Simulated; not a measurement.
No LXXXIV, 19 electrons, occupied as [Ar] 3d1. Method: non-relativistic Kohn-Sham, TPSS, spin-polarised, spherical densities, point nucleus; open shells are filled with parallel spins first (spin-orbit coupling, left out, can overturn this in heavy ions); meta-GGA in the generalised Kohn-Sham scheme; relativity is left out, which matters for an element this heavy; computed with a radial shooting solver on a logarithmic mesh with Libxc functionals.

Radial electron density D(r) = 4 pi r^2 rho(r):

r (bohr)   D(r) (e/bohr)   spin D(r)
0.0009424          7.057  -0.0000503
0.001054           8.630  -0.0000614
0.00117            10.38  -0.0000738
0.001308           12.62  -0.0000897
0.001463           15.30   -0.000109
0.001624           18.23   -0.000129
0.001816           21.93   -0.000155
0.002015           25.93   -0.000183
0.002254           30.90   -0.000218
0.002501           36.18   -0.000254
0.002797           42.62   -0.000297
0.003104           49.30   -0.000341
0.003472           57.25   -0.000392
0.003883           65.89   -0.000443
0.004309           74.44   -0.000487
0.004819           84.02   -0.000524
0.005348           93.03   -0.000540
0.005981           102.5   -0.000518
0.006637           110.8   -0.000431
0.007423           118.7   -0.000213
0.008237           124.8    0.000190
0.009213           129.4     0.00100
0.01031            132.0     0.00249
0.01143            132.4     0.00490
0.01279            131.0     0.00943
0.01419            128.4      0.0166
0.01587            125.2      0.0297
0.01761            122.9      0.0500
0.0197             122.2      0.0859
0.02186            124.3       0.140
0.02445            130.1       0.232
0.02735            139.3       0.378
0.03035            149.7       0.582
0.03394            160.7       0.906
0.03766            168.0        1.33
0.04212            169.9        1.97
0.04674            164.4        2.74
0.05228            150.2        3.78
0.05801            131.4        4.91
0.06489            109.0        6.26
0.07258            89.68        7.60
0.08053            78.51        8.67
0.09007            75.36        9.44
0.09995            78.91        9.63
0.1118             84.78        9.15
0.124              86.87        8.11
0.1387             81.49        6.51
0.154              69.12        4.85
0.1722             50.90        3.16
0.1926             32.35        1.82
0.2137             18.40       0.958
0.239              8.487       0.413
0.2652             3.495       0.162
0.2967             1.101      0.0490
0.3292            0.3070      0.0133
0.3682           0.06085     0.00260
0.4086           0.01055    0.000449
0.457           0.001187   0.0000508

D(r) has 3 maxima, at r = 0.0111, 0.0411, 0.122 bohr, and minima at 0.0192, 0.0886 bohr, inside which lie 1.95, 10.67 electrons.

Run time: the run behind this took 0.12 s on one thread (processor not recorded).
